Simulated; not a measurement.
Several starts with the same atoms were relaxed. Cl2H2O2Si2, drawn as Cl[Si]1(Cl)O[SiH2]O1. Multiplicity 1 throughout.

Atoms are numbered as in this geometry, which each start damages in one way:

```xyz
8

Cl     2.2305    -1.7472     0.2872
Si     1.0955     0.0029     0.0969
Cl     2.2370     1.7590     0.1081
O      0.0189    -0.0632    -1.2363
Si    -1.2792    -0.0034    -0.1132
O     -0.1987     0.0627     1.2204
H     -2.0544    -1.2533    -0.1178
H     -2.0497     1.2424    -0.2453
```
Charge 0, spin multiplicity 1.

Level of theory: B3LYP (VWN5)/def2-TZVP, restricted.

```tsv
	start	first stationary point	final structure	point group	ΔE (kcal/mol)
A	all coordinates scaled by 1.40	minimum	same bonds	C2v	0.0
B	bond Si2-Cl3 stretched by 1.4 A	minimum	same bonds	C2v	0.0
C	H7 moved onto Si2	minimum	O=[SiH]O[SiH](Cl)Cl	Cs	32.4
D	bond Si5-H8 stretched by 0.5 A	minimum	same bonds	C2v	0.0
E	H8 moved onto O4	minimum	lost O–Si, Si–H; formed O–H (bonds: 2 Cl–Si, 1 H–O, 1 H–Si, 3 O–Si)	C1	38.2
F	all coordinates scaled by 1.20	minimum	same bonds	C2v	0.0
```

ΔE is the electronic energy of the final structure above the lowest one found. Bonds are judged by distance (1.2 times the sum of covalent radii, 1.32 for bridging hydrogen, 1.5 where pieces are held stiffly; atoms across a flat four-ring of two O, N, S or halogen bridges, and doubly bridged s-block atoms, are not joined). A few starts can't show that the lowest structure is among them.
